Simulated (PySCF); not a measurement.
The isolated species `[AlH-]1([O+]([AlH2-][O+]1C)C)[Cl]` is ionised with synchrotron light (hν = 900.0 eV). Calculated photoelectron kinetic energies of its computed core levels, recoil neglected:

```tsv
line	kinetic energy (eV)
1	694.76
2	693.10
3	606.84
4	360.90
```

Computed with delta-SCF UKS SCAN, pcX-2 on the ionised atom, pcseg-1 elsewhere, spin-free X2C in PySCF.

Which element, shell and site does each line come from? Numbering: `[CH3:1][O+:2]1[AlH2-:3][O+:4]([CH3:5])[AlH-:6]1[Cl:7]`.

Against the vacuum level, binding energy = hν − kinetic energy.

```csv
line,binding energy (eV),level,atoms,environment
1,205.24,Cl 2p3/2,Cl7,chlorine bonded to Al
2,206.90,Cl 2p1/2,Cl7,chlorine bonded to Al
3,293.16,C 1s,C1/C5,O-methyl carbon
4,539.10,O 1s,O2/O4,oxygen bonded to 2 Al and C
```

Out of reach at this photon energy: Al 1s (1567.1 and 1567.6 eV), Cl 1s (2827.8 eV).

Where does line 2 move with hν = 1000.0 eV?

To 1000.0 − 206.90 = 793.10 eV; every photoline shifts by the change in photon energy, +100.0 eV.

Which effective nuclear charge Zeff reproduces each element's mean 1s value in the hydrogen-like formula E = 13.606 eV × Zeff²?

C (Z = 6): mean 293.2 eV, Zeff = 4.64, Z − Zeff = 1.36; O (Z = 8): mean 539.1 eV, Zeff = 6.29, Z − Zeff = 1.71. Means run over the listed sites, weighted by atom count.

Other core shells, valence and Auger electrons aren't listed. Topologically equivalent atoms share the value of their first member; where this conformer doesn't relate them by symmetry, their own values could differ. The 2p values aren't plain energy differences: one relaxed spin-free 2p hole is combined with a matrix within the shell (ground-state 2p orbital-energy differences and spin–orbit coupling). 2p3/2, the mean of its two sublevels, lies a third of the splitting below the shell's mean and 2p1/2 two thirds above it; the statistical areas are 2:1. 2p1/2 minus 2p3/2 (ligand field included): Cl 1.65 eV. Isolated species at its PBE0-D3(BJ)/def2-SVP geometry, gas phase.

The PySCF run behind this (16 atoms in its input) took 2.2 min of wall time on one thread of Arm Neoverse N1, with a peak memory of 0.82 GiB. The host was shared with other jobs.
